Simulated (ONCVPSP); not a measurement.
**Logarithmic derivatives: Cr (Z = 24), ONCV**

ONCVPSP 4.0.1 input, shortened (lines: element, Z, core and valence counts, functional; n l f; lmax; l rc ep ncon nbas qcut; lloc lpopt rc5 dvloc0; l nproj debl; icmod fcfact rcfact), LDA (Perdew-Wang 92), scalar-relativistic:

```
  Cr 24.00    3    4  -001012      upf
    1    0    2.00
    2    0    2.00
    2    1    6.00
    3    0    2.00
    3    1    6.00
    3    2    5.00
    4    0    1.00
    2
    0    1.35    0.00    3    8    6.70
    1    1.45    0.00    3    7   12.10
    2    1.60    0.00    5    9   10.80
    4    1    1.35    3.00
    0    2    2.80
    1    1    2.70
    2    2    1.80
    0    0.00    0.00
```

The phase is arctan(r·R′/R) of the radial function R(r), unwrapped; energies in Ha, scanned from -4 to 5 Ha. A pole is an energy at which the radial function vanishes at the test radius. The pseudo phase is shifted by a multiple of π to meet the all-electron one at the reference energy, and phase errors are pseudo minus all-electron; the curves can meet again beyond the range given. Levels narrower than the energy grid can be missing from the lists of poles.

Problem. For each channel, where are the poles, and over which energies does the pseudopotential scatter like the atom?

Solution.

```
channel  radius (bohr)  reference energy (Ha)  poles, all-electron  poles, pseudo  unbroken range about the reference energy with phases within 0.05 rad  phase error 1 Ha above the reference energy (rad)
      s           1.37                  -0.15                -1.83          -1.83                                                        the whole range                                             -0.000
      p           1.47                  -1.67                -0.94          -0.93                                                              below 1.4                                             +0.004
      d           1.62                  -0.11                 0.55           0.55                                                        the whole range                                             +0.000
```

Phases in the d channel:

```csv
E (Ha),all-electron,pseudo
-3.98,1.292,1.292
-3.50,1.268,1.268
-3.02,1.235,1.235
-2.54,1.191,1.191
-2.06,1.124,1.125
-1.58,1.011,1.011
-1.10,0.769,0.769
-0.62,0.055,0.055
-0.14,-1.040,-1.040
0.34,-1.471,-1.471
0.82,-1.673,-1.673
1.30,-1.837,-1.837
1.78,-2.047,-2.047
2.26,-2.441,-2.441
2.74,-3.243,-3.240
3.22,-3.951,-3.948
3.70,-4.268,-4.265
4.18,-4.423,-4.420
4.66,-4.515,-4.511
```

Run time: the ONCVPSP run behind this took 3.3 s of wall time on one thread (processor not recorded).
